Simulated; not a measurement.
Relaxation of cis-HfBr2(OAc)2 (C4H6Br2HfO4) with RKS PBE-D4/def2-SVP.

```sh
$ dft run in.yaml --threads 2 --pin off --events-out ev --progress --plain --max-ram 32768MiB --backend cuda --devices 0, --max-vram 18GiB
```

```yaml
crystal:
  periodic: [false, false, false]
  atoms:
    - {symbol: Hf, position_ang: [0.819660, -0.045130, 0.929550]}
    - {symbol: Br, position_ang: [0.606590, -0.040630, 3.383430]}
    - {symbol: Br, position_ang: [3.277800, -0.168830, 0.848970]}
    - {symbol: O, position_ang: [-1.181800, 0.405320, 0.742610]}
    - {symbol: C, position_ang: [-0.859660, 1.621710, 0.722500]}
    - {symbol: C, position_ang: [-1.881540, 2.707440, 0.681540]}
    - {symbol: O, position_ang: [0.380560, 1.889970, 0.749910]}
    - {symbol: H, position_ang: [-2.812530, 2.354930, 1.116720]}
    - {symbol: H, position_ang: [-2.057960, 2.978020, -0.359080]}
    - {symbol: H, position_ang: [-1.506200, 3.581640, 1.206850]}
    - {symbol: O, position_ang: [0.597780, -1.946770, 0.375120]}
    - {symbol: C, position_ang: [0.684110, -1.615500, -0.847120]}
    - {symbol: C, position_ang: [0.763500, -2.647060, -1.920380]}
    - {symbol: O, position_ang: [0.745740, -0.384520, -1.102640]}
    - {symbol: H, position_ang: [0.230070, -3.543310, -1.617010]}
    - {symbol: H, position_ang: [1.816180, -2.898670, -2.056650]}
    - {symbol: H, position_ang: [0.377700, -2.248590, -2.854320]}
basis:
  gaussian: {orbitals: def2-SVP}
hamiltonian: {xc: pbe, dispersion: d4}
scf: {lower_state_search: "off"}
output: {orbitals: {seedname: orbitals}}
relax: {f_tol: 0.03, max_steps: 70}
```

It took 52 s on 2 threads of AMD EPYC 7R13 on a shared host and a share (18 GiB) of an NVIDIA H100 80GB HBM3, peak host memory 0.88 GiB.

Positions (Å) and forces (eV/Å) at steps 1, 2, 3, 4, 5, 6, 7, 10, 12, 13, 14, 15, 16, 17, 18, 19, 21 of 24:

```xyz
17
step=1 energy=-153781.7551 eV
Hf    0.820   -0.045    0.930    3.475   -0.210    3.795
Br    0.607   -0.041    3.383   -0.214   -0.243    1.437
Br    3.278   -0.169    0.849    1.505    0.189   -0.114
O    -1.182    0.405    0.743   -2.598   -0.847   -0.379
C    -0.860    1.622    0.723   -1.701    1.561   -0.173
C    -1.882    2.707    0.682    0.334   -0.384    0.191
O     0.381    1.890    0.750    0.761    3.051   -0.650
H    -2.813    2.355    1.117   -0.561   -0.184    0.211
H    -2.058    2.978   -0.359   -0.107    0.180   -0.645
H    -1.506    3.582    1.207    0.201    0.546    0.268
O     0.598   -1.947    0.375   -0.782   -3.035    0.543
C     0.684   -1.615   -0.847   -0.193   -1.449   -1.804
C     0.763   -2.647   -1.920   -0.120    0.354    0.372
O     0.746   -0.385   -1.103   -0.166    0.973   -2.555
H     0.230   -3.543   -1.617   -0.282   -0.556    0.162
H     1.816   -2.899   -2.057    0.637   -0.170   -0.096
H     0.378   -2.249   -2.854   -0.189    0.224   -0.562
17
step=2 energy=-153782.9080 eV
Hf    0.906   -0.050    1.022    1.434   -0.080    1.490
Br    0.585   -0.091    3.566    0.007   -0.126   -0.310
Br    3.467   -0.124    0.841   -0.324    0.140   -0.001
O    -1.205    0.432    0.729   -0.429   -0.148    0.037
C    -0.887    1.666    0.711   -0.617    0.133   -0.221
C    -1.912    2.738    0.680    0.059   -0.044    0.097
O     0.365    1.961    0.709    0.503    0.451   -0.101
H    -2.846    2.368    1.121   -0.238    0.000    0.050
H    -2.084    3.003   -0.375   -0.096    0.132   -0.220
H    -1.525    3.619    1.210   -0.017    0.255    0.067
O     0.556   -2.016    0.353   -0.192   -0.469    0.491
C     0.659   -1.658   -0.879   -0.067   -0.079   -0.651
C     0.759   -2.676   -1.952   -0.099    0.023    0.076
O     0.733   -0.411   -1.128    0.011    0.161   -0.422
H     0.223   -3.582   -1.643   -0.082   -0.267   -0.048
H     1.830   -2.917   -2.073    0.193   -0.092   -0.076
H     0.376   -2.262   -2.893   -0.047    0.009   -0.258
17
step=3 energy=-153783.0477 eV
Hf    0.971   -0.053    1.090    0.347   -0.021    0.367
Br    0.594   -0.243    3.603    0.057   -0.051   -0.250
Br    3.509    0.022    0.854   -0.258    0.059    0.045
O    -1.190    0.434    0.791   -0.031    0.265   -0.179
C    -0.882    1.673    0.693   -0.126   -0.305    0.499
C    -1.917    2.743    0.649    0.016    0.026   -0.182
O     0.380    1.973    0.719    0.118   -0.003   -0.113
H    -2.858    2.381    1.095   -0.034   -0.004   -0.009
H    -2.100    2.998   -0.414   -0.058    0.078   -0.040
H    -1.544    3.648    1.161   -0.009    0.034   -0.009
O     0.554   -2.026    0.367   -0.025   -0.013    0.138
C     0.647   -1.663   -0.874    0.241    0.264   -0.096
C     0.727   -2.680   -1.959   -0.126   -0.032    0.010
O     0.778   -0.413   -1.110   -0.100   -0.203   -0.073
H     0.174   -3.592   -1.672   -0.017   -0.054   -0.045
H     1.797   -2.946   -2.085    0.015   -0.015   -0.012
H     0.360   -2.256   -2.910   -0.009   -0.024   -0.052
17
step=4 energy=-153783.0692 eV
Hf    1.005   -0.053    1.125   -0.127   -0.009   -0.167
Br    0.650   -0.406    3.605    0.018   -0.003   -0.112
Br    3.516    0.183    0.909   -0.117    0.010    0.012
O    -1.182    0.440    0.815    0.056    0.369    0.285
C    -0.879    1.683    0.766    0.066   -0.366   -0.727
C    -1.920    2.752    0.617    0.037    0.025    0.186
O     0.390    1.978    0.747   -0.154   -0.039    0.371
H    -2.887    2.402    1.027    0.065    0.029   -0.027
H    -2.059    2.977   -0.464    0.086   -0.074    0.091
H    -1.586    3.683    1.116   -0.041   -0.054   -0.044
O     0.588   -2.031    0.381    0.224    0.071   -0.074
C     0.683   -1.670   -0.867   -0.267    0.258    0.048
C     0.691   -2.688   -1.964    0.121   -0.026    0.025
O     0.800   -0.419   -1.101    0.098   -0.257    0.052
H     0.127   -3.595   -1.675    0.013    0.068    0.014
H     1.752   -2.983   -2.131   -0.090   -0.004   -0.006
H     0.309   -2.253   -2.907    0.010    0.000    0.074
17
step=5 energy=-153783.0996 eV
Hf    1.026   -0.047    1.150    0.236   -0.034    0.276
Br    0.729   -0.532    3.610   -0.016   -0.013   -0.069
Br    3.520    0.308    0.982   -0.049    0.024   -0.026
O    -1.161    0.422    0.896   -0.120   -0.160   -0.068
C    -0.877    1.657    0.802    0.265    0.312    0.078
C    -1.910    2.706    0.543    0.015   -0.039   -0.074
O     0.381    1.989    0.903   -0.230   -0.106   -0.060
H    -2.910    2.373    0.876    0.030   -0.038   -0.045
H    -1.928    2.859   -0.559   -0.082    0.066    0.068
H    -1.634    3.666    1.017    0.052   -0.042   -0.025
O     0.716   -2.032    0.385   -0.043    0.108   -0.207
C     0.716   -1.638   -0.858    0.119   -0.320    0.230
C     0.621   -2.643   -1.963    0.014    0.006   -0.010
O     0.849   -0.391   -1.072   -0.088    0.165   -0.105
H     0.035   -3.519   -1.625    0.000    0.027   -0.055
H     1.644   -2.999   -2.223   -0.088    0.083    0.088
H     0.184   -2.177   -2.865   -0.013   -0.037    0.006
17
step=6 energy=-153783.1110 eV
Hf    1.035   -0.051    1.163    0.033   -0.005    0.047
Br    0.692   -0.569    3.606    0.018    0.012   -0.026
Br    3.515    0.349    0.942   -0.026   -0.011    0.016
O    -1.155    0.418    0.868   -0.034   -0.025   -0.030
C    -0.866    1.655    0.780    0.121    0.115    0.082
C    -1.901    2.709    0.543    0.017   -0.021   -0.070
O     0.391    1.980    0.885   -0.147   -0.056   -0.015
H    -2.895    2.364    0.882    0.026   -0.019   -0.024
H    -1.944    2.894   -0.553   -0.028    0.024    0.056
H    -1.617    3.657    1.036    0.025   -0.035   -0.017
O     0.703   -2.031    0.396    0.048    0.055   -0.127
C     0.707   -1.641   -0.847   -0.028   -0.101    0.116
C     0.622   -2.645   -1.953    0.031    0.007   -0.004
O     0.825   -0.392   -1.063   -0.006    0.021   -0.039
H     0.046   -3.531   -1.627   -0.001    0.022   -0.015
H     1.653   -2.981   -2.201   -0.047    0.028    0.036
H     0.187   -2.185   -2.859   -0.004   -0.011    0.016
17
step=7 energy=-153783.1150 eV
Hf    1.056   -0.048    1.178   -0.062   -0.021   -0.058
Br    0.721   -0.545    3.623   -0.001   -0.006    0.004
Br    3.532    0.356    0.960    0.005    0.006   -0.004
O    -1.149    0.399    0.866    0.043   -0.008    0.025
C    -0.864    1.637    0.780   -0.063   -0.023   -0.016
C    -1.900    2.683    0.522   -0.002   -0.004    0.012
O     0.385    1.972    0.901    0.086   -0.009    0.009
H    -2.898    2.320    0.826   -0.005    0.008   -0.015
H    -1.912    2.894   -0.568   -0.007    0.006   -0.002
H    -1.634    3.621    1.042   -0.010    0.003   -0.003
O     0.760   -2.026    0.394    0.016    0.029    0.072
C     0.714   -1.629   -0.842   -0.013   -0.033   -0.048
C     0.596   -2.624   -1.951    0.005    0.010    0.001
O     0.810   -0.379   -1.059    0.026    0.070    0.042
H    -0.027   -3.480   -1.637   -0.014   -0.007   -0.003
H     1.613   -3.011   -2.174    0.000   -0.004   -0.001
H     0.198   -2.140   -2.859   -0.004   -0.017   -0.017
17
step=10 energy=-153783.1168 eV
Hf    1.082   -0.045    1.197    0.022    0.005    0.014
Br    0.758   -0.572    3.638    0.000    0.002    0.000
Br    3.552    0.399    0.977    0.000   -0.002    0.000
O    -1.123    0.376    0.889   -0.004    0.002    0.007
C    -0.853    1.616    0.787   -0.004    0.013   -0.024
C    -1.897    2.643    0.489   -0.004   -0.004    0.010
O     0.391    1.967    0.922   -0.015    0.006   -0.002
H    -2.902    2.264    0.746    0.008    0.001    0.005
H    -1.868    2.862   -0.599    0.014   -0.001    0.004
H    -1.671    3.585    1.023   -0.008   -0.005   -0.001
O     0.795   -2.012    0.399   -0.035   -0.008   -0.014
C     0.722   -1.603   -0.833    0.072    0.001   -0.029
C     0.556   -2.590   -1.945   -0.012   -0.009    0.011
O     0.839   -0.352   -1.040   -0.036   -0.025    0.007
H    -0.124   -3.406   -1.636    0.016    0.021   -0.004
H     1.548   -3.044   -2.154   -0.023    0.007    0.007
H     0.195   -2.089   -2.860    0.009   -0.003    0.009
17
step=12 energy=-153783.1176 eV
Hf    1.091   -0.040    1.197   -0.022    0.000   -0.018
Br    0.771   -0.551    3.642    0.000   -0.003    0.000
Br    3.561    0.395    0.971    0.003    0.003   -0.003
O    -1.117    0.371    0.893    0.007    0.022   -0.020
C    -0.852    1.612    0.782   -0.028   -0.031    0.055
C    -1.902    2.634    0.489   -0.011    0.000   -0.017
O     0.390    1.968    0.915    0.035   -0.003   -0.017
H    -2.906    2.239    0.724    0.013    0.009   -0.003
H    -1.854    2.876   -0.593   -0.001    0.007    0.010
H    -1.693    3.567    1.046   -0.005   -0.011   -0.004
O     0.796   -2.006    0.397    0.006   -0.009    0.022
C     0.727   -1.599   -0.836   -0.001    0.033    0.004
C     0.553   -2.586   -1.945    0.019   -0.034   -0.026
O     0.840   -0.348   -1.043   -0.001   -0.011   -0.001
H    -0.169   -3.371   -1.645    0.029    0.036   -0.018
H     1.530   -3.085   -2.122   -0.057    0.021    0.007
H     0.234   -2.076   -2.872    0.013   -0.028    0.029
17
step=13 energy=-153783.1178 eV
Hf    1.090   -0.039    1.193   -0.024   -0.002   -0.031
Br    0.776   -0.547    3.639   -0.003   -0.002    0.000
Br    3.561    0.395    0.965    0.001    0.002   -0.004
O    -1.118    0.372    0.888    0.006    0.026    0.014
C    -0.854    1.613    0.783   -0.017   -0.044   -0.014
C    -1.904    2.636    0.494   -0.016    0.007   -0.003
O     0.390    1.969    0.908    0.033    0.000    0.016
H    -2.909    2.236    0.719    0.012    0.012   -0.006
H    -1.850    2.889   -0.586   -0.003    0.004    0.017
H    -1.702    3.563    1.062   -0.005   -0.013   -0.007
O     0.793   -2.005    0.397    0.019   -0.006    0.027
C     0.727   -1.600   -0.838   -0.021    0.030    0.010
C     0.556   -2.589   -1.944    0.025   -0.040   -0.042
O     0.839   -0.349   -1.046    0.013   -0.002   -0.002
H    -0.179   -3.363   -1.650    0.030    0.035   -0.022
H     1.529   -3.102   -2.108   -0.064    0.026    0.009
H     0.255   -2.079   -2.878    0.012   -0.035    0.038
17
step=14 energy=-153783.1182 eV
Hf    1.089   -0.038    1.189   -0.009    0.000   -0.019
Br    0.775   -0.546    3.636    0.000   -0.001    0.001
Br    3.559    0.398    0.956   -0.001    0.001    0.000
O    -1.119    0.373    0.887    0.007    0.018    0.009
C    -0.855    1.615    0.783   -0.010   -0.032   -0.014
C    -1.906    2.638    0.498   -0.014    0.011   -0.006
O     0.389    1.971    0.906    0.019    0.002    0.012
H    -2.911    2.235    0.716    0.012    0.011   -0.007
H    -1.847    2.901   -0.579   -0.004    0.003    0.021
H    -1.707    3.562    1.075   -0.003   -0.015   -0.008
O     0.792   -2.005    0.396    0.009   -0.003    0.017
C     0.728   -1.601   -0.839   -0.001    0.014    0.008
C     0.559   -2.592   -1.944    0.019   -0.037   -0.046
O     0.840   -0.352   -1.049    0.000    0.006    0.000
H    -0.185   -3.359   -1.653    0.027    0.030   -0.021
H     1.528   -3.115   -2.096   -0.059    0.026    0.012
H     0.270   -2.084   -2.882    0.010   -0.033    0.041
17
step=15 energy=-153783.1185 eV
Hf    1.085   -0.035    1.180    0.017    0.003    0.008
Br    0.776   -0.546    3.627    0.001    0.001   -0.001
Br    3.555    0.404    0.939   -0.005   -0.001    0.005
O    -1.122    0.378    0.882    0.005    0.001    0.001
C    -0.857    1.620    0.781    0.000   -0.002    0.003
C    -1.909    2.645    0.507   -0.007    0.020   -0.022
O     0.388    1.974    0.903   -0.012    0.003    0.000
H    -2.915    2.236    0.710    0.013    0.009   -0.008
H    -1.842    2.930   -0.565   -0.006   -0.002    0.036
H    -1.718    3.558    1.103    0.001   -0.024   -0.012
O     0.790   -2.006    0.396    0.002    0.001   -0.009
C     0.728   -1.606   -0.841    0.008   -0.016    0.004
C     0.566   -2.602   -1.943    0.014   -0.028   -0.055
O     0.840   -0.357   -1.055   -0.008    0.016    0.002
H    -0.194   -3.355   -1.660    0.019    0.019   -0.016
H     1.529   -3.141   -2.074   -0.050    0.025    0.017
H     0.301   -2.098   -2.890    0.007   -0.027    0.048
17
step=16 energy=-153783.1187 eV
Hf    1.085   -0.034    1.176    0.020    0.004    0.015
Br    0.779   -0.544    3.623    0.001    0.001   -0.002
Br    3.553    0.408    0.934   -0.004   -0.001    0.003
O    -1.123    0.380    0.879    0.001   -0.004    0.000
C    -0.859    1.621    0.780    0.003    0.008    0.006
C    -1.911    2.648    0.511   -0.004    0.025   -0.027
O     0.387    1.976    0.901   -0.019    0.003   -0.005
H    -2.917    2.235    0.704    0.014    0.008   -0.007
H    -1.838    2.946   -0.557   -0.005   -0.005    0.042
H    -1.725    3.554    1.118    0.000   -0.028   -0.015
O     0.790   -2.006    0.395    0.002    0.002   -0.017
C     0.729   -1.608   -0.842    0.005   -0.023    0.005
C     0.569   -2.606   -1.942    0.015   -0.023   -0.053
O     0.838   -0.359   -1.059   -0.006    0.016    0.002
H    -0.201   -3.352   -1.664    0.016    0.016   -0.012
H     1.528   -3.155   -2.063   -0.046    0.024    0.016
H     0.316   -2.105   -2.894    0.007   -0.023    0.048
17
step=17 energy=-153783.1191 eV
Hf    1.086   -0.030    1.169    0.011    0.003    0.012
Br    0.784   -0.538    3.617   -0.001    0.000   -0.001
Br    3.554    0.415    0.926    0.000    0.000   -0.001
O    -1.122    0.381    0.873   -0.006   -0.008    0.002
C    -0.860    1.623    0.778    0.005    0.012    0.001
C    -1.914    2.650    0.517   -0.005    0.037   -0.032
O     0.385    1.979    0.898   -0.016    0.001   -0.007
H    -2.921    2.229    0.687    0.023    0.011   -0.004
H    -1.828    2.977   -0.542   -0.002   -0.015    0.058
H    -1.740    3.543    1.149   -0.006   -0.040   -0.023
O     0.795   -2.005    0.393   -0.009    0.005   -0.017
C     0.729   -1.610   -0.845    0.029   -0.020    0.004
C     0.571   -2.613   -1.942    0.008   -0.019   -0.040
O     0.835   -0.362   -1.065   -0.011    0.007    0.001
H    -0.217   -3.343   -1.672    0.018    0.018   -0.009
H     1.521   -3.181   -2.039   -0.045    0.025    0.011
H     0.343   -2.115   -2.902    0.007   -0.018    0.044
17
step=18 energy=-153783.1185 eV rejected
Hf    1.089   -0.026    1.163   -0.010    0.004    0.005
Br    0.788   -0.531    3.611    0.001   -0.001    0.001
Br    3.555    0.424    0.917    0.004    0.001    0.000
O    -1.122    0.381    0.870   -0.006   -0.008   -0.010
C    -0.862    1.624    0.775   -0.002    0.014    0.027
C    -1.918    2.651    0.521   -0.013    0.059   -0.048
O     0.382    1.982    0.894   -0.003   -0.003   -0.019
H    -2.926    2.220    0.663    0.045    0.024   -0.004
H    -1.814    3.010   -0.527   -0.005   -0.028    0.091
H    -1.758    3.527    1.182   -0.015   -0.066   -0.045
O     0.801   -2.004    0.392    0.056    0.000   -0.017
C     0.741   -1.613   -0.848   -0.159    0.010    0.017
C     0.572   -2.619   -1.941    0.072   -0.042   -0.032
O     0.833   -0.363   -1.070    0.054   -0.016   -0.003
H    -0.241   -3.325   -1.678    0.039    0.043   -0.005
H     1.508   -3.215   -2.017   -0.070    0.031   -0.006
H     0.371   -2.122   -2.907    0.012   -0.021    0.048
17
step=19 energy=-153783.1194 eV
Hf    1.089   -0.028    1.167    0.004    0.001    0.001
Br    0.786   -0.534    3.615    0.000    0.000    0.001
Br    3.556    0.420    0.923    0.001    0.001    0.001
O    -1.121    0.380    0.872   -0.004   -0.005    0.003
C    -0.861    1.622    0.776    0.001    0.005   -0.004
C    -1.916    2.649    0.518   -0.006    0.024   -0.021
O     0.384    1.980    0.894   -0.005    0.000   -0.004
H    -2.923    2.223    0.673    0.019    0.010   -0.001
H    -1.820    2.991   -0.535    0.001   -0.011    0.041
H    -1.749    3.533    1.164   -0.007   -0.028   -0.017
O     0.801   -2.004    0.392   -0.004    0.004   -0.007
C     0.732   -1.611   -0.846    0.011   -0.006    0.002
C     0.569   -2.615   -1.941    0.011   -0.012   -0.015
O     0.836   -0.362   -1.066   -0.007   -0.003    0.001
H    -0.231   -3.333   -1.676    0.012    0.015   -0.004
H     1.512   -3.196   -2.027   -0.029    0.014    0.004
H     0.355   -2.117   -2.903    0.003   -0.008    0.021
17
step=21 energy=-153783.1178 eV rejected
Hf    1.109   -0.014    1.157   -0.027   -0.001   -0.037
Br    0.810   -0.510    3.607   -0.001    0.001    0.003
Br    3.571    0.457    0.911    0.000   -0.001   -0.003
O    -1.110    0.368    0.863   -0.003    0.037    0.073
C    -0.862    1.613    0.771    0.010   -0.043   -0.191
C    -1.924    2.634    0.519   -0.064    0.091    0.032
O     0.381    1.981    0.867    0.025   -0.006    0.079
H    -2.931    2.178    0.575    0.105    0.065   -0.002
H    -1.761    3.074   -0.491   -0.019   -0.061    0.131
H    -1.819    3.462    1.253   -0.042   -0.095   -0.100
O     0.833   -1.997    0.391    0.031   -0.001    0.033
C     0.750   -1.609   -0.848   -0.079    0.036   -0.019
C     0.557   -2.617   -1.935    0.027   -0.113    0.046
O     0.842   -0.359   -1.074    0.031   -0.039    0.000
H    -0.322   -3.255   -1.695    0.110    0.091   -0.035
H     1.445   -3.287   -1.957   -0.109    0.072   -0.022
H     0.430   -2.118   -2.912    0.005   -0.032    0.011
```

In the def2 sets Hf takes a core potential; there is no spin–orbit coupling.
